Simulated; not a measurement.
Molecule: ScO (charge 0, doublet). SMILES: [Sc]=[O]
Structure (B3LYP-D3(BJ)/def2-TZVP minimum search):
```xyz
2

Sc     0.0000     0.0000    -0.4583
O      0.0000     0.0000     1.2031
```
Charge 0, spin multiplicity 2.

Wanted: atomisation energy, in kcal/mol. Terms: open shells spin-unrestricted; six Cartesian d functions in 6-31G* and its kin unless marked 5d; LANL2DZ with its own core potentials from Na on; atomisation electronic, to ground-state atoms; non-relativistic; no spin-orbit coupling. The Sc atom's doublet is a spin-contaminated, broken-symmetry solution: ⟨S²⟩ is 1.01 at B3LYP/LANL2DZ and 0.87 at PBE0/def2-TZVPD, against 0.75 for a pure doublet. Ab initio and DFT rows: single points at B3LYP-D3(BJ) geometries.

```csv
species,coefficient,"E at B3LYP/6-31G* with LANL2DZ past Ar, Eh","E at PBE0/def2-TZVPD, Eh"
[O]=[Sc],-1,-121.67976,-835.69265
O atom,+1,-75.06062,-75.01925
Sc atom,+1,-46.36297,-760.41832
```

 1 Eh = 627.5095 kcal/mol.

### Question
Work the quantity out at each level.

### Answer

- B3LYP/6-31G* with LANL2DZ past Ar: the sum of coefficient times E is 0.25617 Eh, or 160.75 kcal/mol. Result: 160.7 kcal/mol.
- PBE0/def2-TZVPD: the sum of coefficient times E is 0.25508 Eh, or 160.07 kcal/mol. Result: 160.1 kcal/mol.
